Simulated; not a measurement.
All-electron atom: Gd III in [Xe] 4f7 5d0.5 6d0.5 (fractional occupations, a model configuration). Method: Dirac Kohn-Sham, LDA (Slater exchange, Perdew-Wang correlation), spin-unpolarised, spherical densities, finite nucleus; open shells fill j = l - 1/2 first; Fermi nuclear charge, rms radius 5.1569 fm; computed with a radial shooting solver on a logarithmic mesh with Libxc functionals.

X-ray form factor f0, the Fourier transform of the density (f0(0) = 62):

sin(theta)/lambda (1/angstrom)  f0 (electrons)
0.05                                    61.026
0.1                                     58.833
0.15                                    56.001
0.2                                     52.702
0.25                                    49.262
0.3                                     45.949
0.4                                     40.141
0.5                                     35.427
0.6                                     31.521
0.8                                     25.361
1                                       21.005
1.25                                    17.524
1.5                                     15.238
2                                       11.618

Time and hardware: the run behind this took 0.23 s of wall time on one thread (processor not recorded).
